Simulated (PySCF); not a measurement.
A series of tetrahedral complexes of Mn(II)

All values are computed with PySCF: state-averaged CASSCF of the d shell with SC-NEVPT2, spin-free X2C, triple-zeta basis on the metal and double-zeta on the ligands, mean-field spin-orbit coupling; model geometries with bond lengths from ionic radii.

```
     complex  point group  M–L / Å  L–M–L / °  solvent
    [MnF4]2-           Td     2.01        109    water
    [MnI4]2-           Td     2.77        109    water
 [Mn(CN)4]2-           Td     1.95        109    water
[Mn(NH3)4]2+           Td     2.14        109     none
```

(1) Rank by 10Dq at CASSCF level, lowest first.
A. [MnF4]2-
B. [Mn(CN)4]2-
C. [MnI4]2-
D. [Mn(NH3)4]2+

(2) Rank by the nephelauxetic ratio at CASSCF level, lowest first.
A. [Mn(NH3)4]2+
B. [MnI4]2-
C. [Mn(CN)4]2-
D. [MnF4]2-

(3) Rank by the spin-orbit constant ζ, lowest first.
A. [MnI4]2-
B. [MnF4]2-
C. [Mn(NH3)4]2+
D. [Mn(CN)4]2-

(4) What are the ground states and moments?

The tetrahedral shape is imposed. Real complexes may take another, with another ground state.

Results:

(1) C (1762 cm⁻¹), A (3508 cm⁻¹), D (4273 cm⁻¹), B (6780 cm⁻¹).

(2) C (0.798), A (0.923), B (0.936), D (0.952).

(3) A (268 cm⁻¹), D (275 cm⁻¹), C (300 cm⁻¹), B (305 cm⁻¹).

(4) 
```tsv
complex	shell	ground state (NEVPT2)	total orbital splitting (CASSCF fit) / cm⁻¹	μeff(300 K) / μB
[MnF4]2-	d5	6A1	3508	5.92
[MnI4]2-	d5	6A1	1762	5.92
[Mn(CN)4]2-	d5	6A1	6780	5.92
[Mn(NH3)4]2+	d5	6A1	4273	5.92
```

Time and hardware: 4 timed runs behind this (inputs of 5 to 17 atoms) took 8.1 to 41 s of wall time each, on one thread of various Arm Neoverse and Intel Xeon processors. The hosts were shared with other jobs.
